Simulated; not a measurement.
Kinetic energies: the exact non-interacting value of the Kohn-Sham orbitals and orbital-free approximations, in hartree. Species: Xe [Xe]; Re73+ [He]; Mc [Rn] 5f14 6d10 7s2 7p3. Method: non-relativistic Kohn-Sham, r2SCAN, spin-polarised, spherical densities, point nucleus; meta-GGA in the generalised Kohn-Sham scheme; computed with a radial shooting solver on a logarithmic mesh with Libxc functionals. Every spin shell is full or empty, so the densities are truly spherical. Functionals are evaluated on that one density, not self-consistently.

functional,Xe,Re73+,Mc
exact,7232.24,5578.24,43583.2
Thomas-Fermi,6857.7,5117.7,41797
TF + vW,9789.4,10696,55452
TF + vW/9,7183.5,5737.5,43314
TF + vW/5,7444.1,6233.3,44528
APBEK,7240.5,5699.8,43606
revAPBEK,7252.9,5749.6,43655
Perdew 92,7184.1,5738.7,43317
Thakkar,7188.9,5719.4,43204
LKT,8579.9,9078.6,49642
PG1,8289.5,8671.0,48290
DePristo-Kress,7224.6,5748.9,43496
Ernzerhof,7202.6,5958.9,43389

Run times: 3 timed runs behind this took 0.05 to 0.32 s of wall time each, on one thread (processor not recorded).
